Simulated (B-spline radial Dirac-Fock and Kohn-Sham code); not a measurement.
**Electron momentum distribution of Rf⁹⁶⁺: Compton profiles**

System: Rf⁹⁶⁺ in the configuration [He] 2s2 2p4 (predicted ground configuration).

These are calculated numbers from an atomic code on a B-spline grid; the model is the impulse approximation on relativistic Hartree-Fock (Dirac-Fock) wave functions, averaged over the configuration. pz is in atomic units of momentum; subshell profiles are per electron, for a selection of subshells; open shells are spread over both j values by their weights.

```tsv
pz	J total	J 1s1/2	J 2s1/2	J 2p3/2
10	0.09401	0.00589	0.0176	0.0126
15	0.08475	0.00576	0.0139	0.0121
20	0.07358	0.00558	0.0101	0.0111
30	0.05094	0.00510	0.00432	0.00816
40	0.03349	0.00453	0.00158	0.00511
60	0.01551	0.00336	0.000524	0.00160
100	0.005208	0.00163	0.000413	0.000163
```

Task: What is the peak value J(0), and which subshell contributes most to it?

Result: J(0) = 0.1022. The 2s1/2 subshell gives the largest part, 42 %.

Mean momentum ⟨p⟩ by subshell (a.u.): 1s1/2 145, 2s1/2 52.5, 2p1/2 66.9, 2p3/2 49.2.
